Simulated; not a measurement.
**Ligand exchange: SnH2(CH3)2 + C3H5BF2 → SnH2(CH3)F + C4H8BF**

Species: SnH2(CH3)2, singlet; C3H5BF2 `C=CCB(F)F`, singlet; SnH2(CH3)F, singlet; C4H8BF `C=CCB(C)F`, singlet. The partners trade CH3 for F: Sn–CH3 and B–F bonds give way to Sn–F and B–CH3.

Shapes, held fixed at every level: PBE0-D4/def2-TZVP. Flexible molecules stand in one conformer, not always the lowest. Programs: an electronic-structure code. The zero-point and thermal change to 298 K, harmonic and unscaled (PBE0-D4/def2-TZVP), is -0.4 kJ/mol.

```
                level                    kind  ΔH(298 K) (kJ/mol)  less CCSD(T)/def2-TZVPP
 r2SCAN-D4/def2-TZVPP                meta-GGA               +61.2                    -14.8
  B3LYP-D4/def2-TZVPP           global hybrid               +61.6                    -14.4
r2SCAN0-D4/def2-TZVPP           global hybrid               +67.6                     -8.4
   wB97M-V/def2-TZVPP  range-separated hybrid               +65.8                    -10.2
         MP2/def2-SVP     perturbation theory               +78.4                     +2.4
       MP2/def2-TZVPP     perturbation theory               +77.0                     +1.0
   CCSD(T)/def2-TZVPP   coupled cluster or CI               +76.0                      0.0
```

The highest level, CCSD(T)/def2-TZVPP, gives ΔH(298 K) = +76.0 kJ/mol; the levels span +61.2 to +78.4. The column of differences is taken from that level and isn't an error. No measured value is set beside it here. For atoms past krypton def2 sets carry core potentials with scalar relativity. Outer-core shells of Sn are correlated, in sets that cover them unevenly.

Cost: 28 timed runs behind this (inputs of 8 to 14 atoms) needed 1.7 s to 7.2 min of wall time each (median 3.8 s), on 2 to 4 threads of various AMD EPYC and Intel Xeon processors (where recorded). Of these: r2SCAN0-D4/def2-TZVPP single point (4 runs), 1.7 to 3.6 s each; PBE0-D4/def2-TZVP vibrational analysis (4 runs), 62 s to 2.8 min each. Each time covers all that its run computed. Some hosts were shared, so the times are rough. The program was a development build.
